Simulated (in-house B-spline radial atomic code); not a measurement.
Whole-atom quantities along the 13-electron series, configuration 1s2 2s2 2p6 3s2 3p1/2(1). Breit and QED terms are first order and not part of the total energy; the density at the nucleus is averaged over the nuclear charge. Computed with a radial B-spline atomic code at the basis-set limit: Dirac-Hartree-Fock, jj configuration that fills j = l - 1/2 first, finite nuclei.

```
  ion    Z  E/Z² (Eh)  Σ<r²> (bohr²)  n(0)/Z³ (bohr⁻³)  Lamb diamagnetic shielding (ppm)  repulsion over attraction  Breit energy (eV)  self-energy (eV)  vacuum polarisation (eV)
Pb69+   82      -2.22        0.12283            4.4674                           7368.52                   0.029784              519.1            562.46                   -115.33
Bi70+   83    -2.2276        0.11897            4.6617                           7505.43                   0.029363             540.74            590.38                   -122.89
Po71+   84    -2.2354        0.11526             4.858                           7644.78                    0.02895             563.08             619.5                   -130.92
At72+   85    -2.2433        0.11169            5.0929                           7786.93                   0.028544             586.15            649.88                   -139.49
Rn73+   86    -2.2512        0.10825            5.2622                           7931.18                   0.028148             609.91            681.55                   -148.45
Fr74+   87          ?              ?                 ?                                 ?                          ?                  ?                 ?                         ?
Ra75+   88    -2.2675        0.10174            5.7586                           8229.26                   0.027371             659.79            749.12                   -168.34
Ac76+   89     -2.276        0.09866            6.0658                           8383.22                   0.026992             685.95            785.17                   -179.33
Th77+   90    -2.2844        0.09569            6.2954                           8539.58                   0.026621             712.87            822.78                   -190.78
Pa78+   91    -2.2932       0.092818            6.6614                           8700.45                   0.026253             740.74            862.09                   -203.29
 U79+   92     -2.302        0.09005            6.8896                           8863.38                   0.025895             769.37            903.14                   -216.16
Np80+   93     -2.311        0.08737            7.3211                           9031.86                   0.025537             799.06            946.13                    -230.4
Pu81+   94    -2.3201       0.084786            7.5804                           9202.29                   0.025189             829.54            991.04                   -244.97
Am82+   95    -2.3295       0.082284            7.9651                           9377.88                   0.024844             861.08           1038.03                   -260.82
Cm83+   96          ?              ?                 ?                                 ?                          ?                  ?                 ?                         ?
Bk84+   97    -2.3489       0.077518             8.916                           9743.44                   0.024164             927.31           1138.46                   -296.12
Cf85+   98    -2.3589       0.075251            9.3687                           9932.57                   0.023832             961.98           1192.03                   -315.31
Es86+   99    -2.3691       0.073054            9.8735                             10127                   0.023504              997.8           1247.98                   -335.88
Fm87+  100    -2.3795       0.070927            10.378                           10326.3                    0.02318            1034.75           1306.47                    -357.7
Md88+  101    -2.3902       0.068864            10.951                           10531.6                   0.022859            1072.94           1367.68                   -381.15
No89+  102    -2.4011       0.066864            11.562                           10742.8                   0.022542             1112.4           1431.77                   -406.22
Lr90+  103    -2.4122       0.064925            12.154                           10959.4                   0.022229            1153.11           1498.94                   -432.74
Rf91+  104    -2.4237       0.063042            12.848                           11183.3                   0.021918            1195.24           1569.48                   -461.38
Db92+  105          ?              ?                 ?                                 ?                          ?                  ?                 ?                         ?
Sg93+  106    -2.4475        0.05944            14.386                           11652.4                   0.021305            1283.85           1721.76                    -524.9
```

(1) Fill in the row of Fr74+.

(2) Fill in the row of Cm83+.

(3) Fill in the row of Db92+.

(4) With what power of Z does the column «self-energy (eV)» change over this range?

Results:

(1) E/Z² (Eh): -2.2593; Σ<r²> (bohr²): 0.10494; n(0)/Z³ (bohr⁻³): 5.5087; Lamb diamagnetic shielding (ppm): 8078.78; repulsion over attraction: 0.027756; Breit energy (eV): 634.46; self-energy (eV): 714.61; vacuum polarisation (eV): -158.1.

(2) E/Z² (Eh): -2.3392; Σ<r²> (bohr²): 0.079861; n(0)/Z³ (bohr⁻³): 8.4638; Lamb diamagnetic shielding (ppm): 9558.77; repulsion over attraction: 0.024501; Breit energy (eV): 893.7; self-energy (eV): 1087.16; vacuum polarisation (eV): -278.03.

(3) E/Z² (Eh): -2.4354; Σ<r²> (bohr²): 0.061215; n(0)/Z³ (bohr⁻³): 13.591; Lamb diamagnetic shielding (ppm): 11414.2; repulsion over attraction: 0.02161; Breit energy (eV): 1238.8; self-energy (eV): 1643.65; vacuum polarisation (eV): -492.05.

(4) A fit of the logarithm of its size against log Z from Z = 82 to 106 has slope 4.35. One-loop self-energy scales as Z⁴F(Zα), where F varies slowly.

Time and hardware: 25 timed runs behind this needed 0.14 to 0.37 s of wall time each (median 0.21 s), on one thread (processor not recorded).
